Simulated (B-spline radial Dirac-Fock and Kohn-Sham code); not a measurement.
**Scattering functions of Br²⁶⁺**

System: bromine as Br²⁶⁺, configuration [He] 2s2 2p5.

The run's input, task.json:

```json
{"items": [{
  "Z": 35,
  "q": 26,
  "cfg": [[1, 0, 2], [2, 0, 2], [2, 1, 5]],
  "A": 79,
  "rrms": 4.1629,
  "do": ["scatter"],
  "s": [0.0, 0.1, 0.11, 0.13, 0.16, 0.19, 0.23, 0.27, 0.32, 0.38, 0.46, 0.55, 0.65, 0.77, 0.92, 1.1, 1.31, 1.56, 1.85, 2.21, 2.63, 3.13, 3.73],
  "pz": [0, 0.1, 0.14, 0.21, 0.3, 0.43, 0.63, 0.91, 1.3, 1.9, 2.7, 3.9, 5.7, 8.2, 12.0, 17.0, 25.0, 36.0, 51.0, 74.0, 110.0],
  "hv_scatter": [1000, 2000, 10000, 20000, 50000, 200000, 500000, 1000000]
}]}
```

Launch: `python xray_run.py task.json out`

Method: Dirac-Fock densities. Computed with a radial finite-basis atomic code. f₀ is the Fourier transform of the spherical electron density, S the Waller-Hartree incoherent function, and s = sin θ/λ.

| s (Å⁻¹) | f₀ | S |
| --- | --- | --- |
| 0 | 9.000 | 0.000 |
| 0.1 | 8.982 | 0.021 |
| 0.11 | 8.979 | 0.026 |
| 0.13 | 8.970 | 0.036 |
| 0.16 | 8.955 | 0.054 |
| 0.19 | 8.937 | 0.076 |
| 0.23 | 8.908 | 0.111 |
| 0.27 | 8.873 | 0.152 |
| 0.32 | 8.823 | 0.212 |
| 0.38 | 8.752 | 0.297 |
| 0.46 | 8.639 | 0.431 |
| 0.55 | 8.490 | 0.606 |
| 0.65 | 8.299 | 0.829 |
| 0.77 | 8.038 | 1.131 |
| 0.92 | 7.671 | 1.548 |
| 1.1 | 7.184 | 2.088 |
| 1.31 | 6.578 | 2.741 |
| 1.56 | 5.839 | 3.505 |
| 1.85 | 5.011 | 4.322 |
| 2.21 | 4.088 | 5.181 |
| 2.63 | 3.213 | 5.952 |
| 3.13 | 2.458 | 6.596 |
| 3.73 | 1.885 | 7.106 |

f₀ starts at the number of electrons, 9, and has fallen to half at s ≈ 2.05 Å⁻¹. The sum of ⟨r²⟩ over the electrons is 0.2380 bohr².
